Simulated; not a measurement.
The gradient vanishes at this geometry of SbTe2 (point group C2v).

```xyz
3

Te     1.5881    -0.0108     0.0000
Te    -0.8034     1.3699     0.0000
Sb    -0.7847    -1.3592     0.0000
```
Charge 0, spin multiplicity 2.

A frequency calculation with PBE0-D3(BJ)/def2-TZVP with def2 ECPs, unrestricted follows. What does it show?

Minimum. Harmonic wavenumbers (cm⁻¹): 159, 173, 239. The finite-difference Hessian keeps the D3 coordination weights fixed. At this point <S²> = 0.76. Spin–orbit coupling is left out, which matters for heavy atoms. The multiplicity was held at 2; other spin states were not compared, and one may lie lower.
